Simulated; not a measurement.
Results at the PBE0-D4/def2-TZVP geometry: size of the dipole moment (B3LYP/def2-TZVPP) 2.62 D; size of the dipole moment (PBE/def2-TZVPP) 2.64 D; LUMO energy (PBE0/def2-TZVPP) -3.21 eV.

Each molecule was computed in one conformer, which needn't be the lowest.

Task: Which molecule gave them?
A. `[OH][Ti]([F])([Cl])[I]`
B. `[F][Ti]([Cl])([Cl])[Cl]`
C. `CC(C)[NH][Ti]([Cl])([Cl])[Cl]`
D. `FC(F)(F)C[O][Ti]([Cl])([Cl])[Cl]`

Result: D. The others give `CC(C)[NH][Ti]([Cl])([Cl])[Cl]`: 3.87, 3.82, -2.95; `[F][Ti]([Cl])([Cl])[Cl]`: 0.31, 0.22, -3.67; `[OH][Ti]([F])([Cl])[I]`: 2.39, 2.33, -3.27.

B3LYP here is the variant with VWN-RPA as its local correlation; programs differ in this.

Wall-clock times of runs on species here: PBE0-D4/def2-TZVP vibrational analysis (4 runs), 64 s to 4.6 min each. They ran on 4 to 5 threads of various AMD EPYC, Arm Neoverse and Intel Xeon processors, plus one NVIDIA H100 GPU for 2 of the runs. Shared hosts and GPUs; development build.
